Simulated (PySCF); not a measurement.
Species: `C(F)(F)(C1([CH2][GeH2][CH2]1)C)F`. The columns A, B, C and D hold Mulliken, IAO, Hirshfeld and ESP-fitted charges (e) of one PBE0/pcSseg-1 density (PySCF), in a shuffled order. Coordinates in Å (PBE0-D3(BJ)/def2-SVP); the density's dipole moment is (0.95, 1.41, 1.33) D.

| atom | x | y | z | A | B | C | D |
| --- | --- | --- | --- | --- | --- | --- | --- |
| C1 | -1.314 | 0.561 | 1.168 | -0.125 | -0.660 | -0.132 | -0.412 |
| C2 | -0.335 | 0.010 | 0.139 | -0.011 | +0.345 | -0.691 | +0.002 |
| C3 | -1.071 | -0.973 | -0.759 | +0.260 | +0.593 | +0.940 | +0.801 |
| F4 | -1.577 | -2.000 | -0.067 | -0.084 | -0.213 | -0.269 | -0.283 |
| F5 | -0.261 | -1.495 | -1.694 | -0.076 | -0.212 | -0.273 | -0.285 |
| F6 | -2.088 | -0.393 | -1.404 | -0.084 | -0.213 | -0.269 | -0.283 |
| C7 | 0.334 | 1.105 | -0.750 | -0.164 | -0.472 | -0.326 | -0.510 |
| Ge8 | 2.074 | 0.184 | -0.567 | +0.326 | +0.386 | +0.389 | +0.610 |
| C9 | 0.907 | -0.703 | 0.759 | -0.164 | -0.478 | -0.326 | -0.510 |
| H10 | -2.148 | 1.087 | 0.680 | +0.038 | +0.169 | +0.130 | +0.147 |
| H11 | -0.795 | 1.273 | 1.825 | +0.045 | +0.192 | +0.119 | +0.141 |
| H12 | -1.728 | -0.245 | 1.793 | +0.038 | +0.169 | +0.130 | +0.147 |
| H13 | -0.121 | 1.252 | -1.739 | +0.030 | +0.123 | +0.149 | +0.153 |
| H14 | 0.343 | 2.073 | -0.229 | +0.039 | +0.148 | +0.142 | +0.148 |
| H15 | 2.552 | -0.657 | -1.760 | -0.066 | -0.070 | +0.004 | -0.076 |
| H16 | 3.240 | 1.020 | -0.005 | -0.073 | -0.086 | -0.008 | -0.091 |
| H17 | 0.845 | -1.798 | 0.810 | +0.030 | +0.125 | +0.149 | +0.153 |
| H18 | 1.105 | -0.323 | 1.773 | +0.039 | +0.151 | +0.142 | +0.148 |

**Question.** Which column most likely holds the ESP-fitted charges?

**Answer.** B. Σ q r misses the density's dipole by 0.06 D (B), 1.47 D (A), 1.80 D (C), 1.96 D (D). Charges fitted to the outside potential are the only set here that is tied to the molecule's multipoles.

**Question.** And the Hirshfeld charges?

**Answer.** A. The mean sizes are 0.094 e (A), 0.255 e (C), 0.267 e (B), 0.272 e (D), and Hirshfeld charges are commonly the smallest of these schemes.

As computed, A = Hirshfeld, B = ESP-fitted, C = Mulliken, D = IAO. Hydrogens on carbon: Hirshfeld +0.03 to +0.04, ESP-fitted +0.12 to +0.19, Mulliken +0.12 to +0.15, IAO +0.14 to +0.15 e.

The IAO scheme projects the occupied orbitals on a minimal set of polarised atomic orbitals and counts the electrons in each atom's part of it. The Mulliken scheme counts on each atom the diagonal of the density matrix times the overlap matrix over that atom's basis functions.

The structure is a single PBE0-D3(BJ)/def2-SVP conformer in the gas phase; no vibrational or solvent corrections. The calculation is non-relativistic, for germanium too.

Shape of the structure used: `[CH3:1][C:2]1([C:3]([F:4])([F:5])[F:6])[CH2:7][GeH2:8][CH2:9]1`: C1–C2–C3–F4 -60°.

Run time: the PBE0/pcSseg-1 NMR shielding run behind this (18 atoms in its input) took 46 s of wall time on one thread of Arm Neoverse V1, with a peak memory of 1.1 GiB. The host was shared with other jobs.
